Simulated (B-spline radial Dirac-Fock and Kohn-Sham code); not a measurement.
## Photoabsorption cross section of Sg⁴⁺ by shell

System: Sg⁴⁺ in the configuration 1s2 2s2 2p6 3s2 3p6 3d10 4s2 4p6 4d10 4f14 5s2 5p6 5d10 5f14 6s2 6p6 6d2 (predicted ground configuration).

Method: Dirac-Hartree-Slater photoionisation with all multipoles and Dirac-Fock thresholds. Computed with a B-spline atomic structure program.

Computed thresholds (eV): K 164785.9, L1 32868.4, L2 31836.1, L3 23967.0, M1 8777.8, M2 8301.4, M3 6409.4, M4 5685.2, M5 5343.6, N1 2494.7, N2 2269.1, N3 1738.3, N4 1388.8, N5 1298.2, N6 837.2, N7 811.9, O1 651.4, O2 553.5, O3 411.4, O4 267.4, O5 246.4, O6 79.75, O7 76.13, P1 143.3, P2 108.9, P3 81.75, P4 45.79, P5 44.13.

```csv
photon energy (eV),total (b),K (%),L (%),M (%),N (%),O (%),P (%)
60,1.604e+06,–,–,–,–,–,100.0
107,2.584e+07,–,–,–,–,97.6,2.4
206,2.989e+06,–,–,–,–,88.8,11.2
303,739600,–,–,–,–,78.9,21.1
400,755200,–,–,–,–,86.7,13.3
1000,3.932e+06,–,–,–,82.8,16.5,0.7
1330,2.553e+06,–,–,–,82.5,16.7,0.8
2380,905100,–,–,–,82.7,16.4,0.9
5414.7,303500,–,–,54.1,36.9,8.3,0.7
17479.3,28550,–,–,73.0,21.0,5.4,0.7
18200,25760,–,–,73.0,20.9,5.4,0.7
30000,15780,–,54.7,33.0,9.4,2.5,0.4
40000,12710,–,73.2,19.5,5.6,1.5,0.2
45700,9098,–,73.5,19.3,5.5,1.5,0.2
61100,4339,–,73.9,18.9,5.4,1.5,0.3
150000,418.7,–,74.4,18.6,5.3,1.5,0.3
```
